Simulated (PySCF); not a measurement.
Species: Mo(CO)6, C6MoO6 (singlet state).
Bonds: Mo1–C2, Mo1–C4, Mo1–C6, Mo1–C8, Mo1–C10, Mo1–C12, C2–O3, C4–O5, C6–O7, C8–O9, C10–O11, C12–O13.

Method used: PySCF, PBE0-D3(BJ)/def2-SVP geometry optimisation, gas phase, def2 core potentials past Kr.

(1) List the bond lengths and angles at this level.

Results:

(1) 
```
                   bond  length (bohr)
Mo1–C2 and 5 like bonds          3.879
 C2–O3 and 5 like bonds          2.157
```

Bonds in one row agree within 0.02 bohr and their mean is given. A selection of angles:
```
    angle  degrees
C2–Mo1–C4    179.8
C2–Mo1–C6     90.2
Mo1–C2–O3    179.9
```

Mo1 (molybdenum bonded to 6 C) is octahedral (the three widest angles are 179.9°, 179.8° and 179.8°, the others run from 89.9° to 90.2°). All 6 C–Mo bonds measure 2.053 Å. All 6 C–O bonds measure 1.141 Å.

Point group: Oh (every atom within 0.08 Å of its image). No PBE0-D3(BJ)/def2-SVP frequencies stand behind this structure, so it isn't proved a minimum.

Run time: the PBE0-D3(BJ)/def2-SVP geometry optimisation behind this (13 atoms in its input) needed 3 min of wall time on one thread of Arm Neoverse V1, with a peak memory of 0.96 GiB. The host was shared with other jobs, which can slow a run.
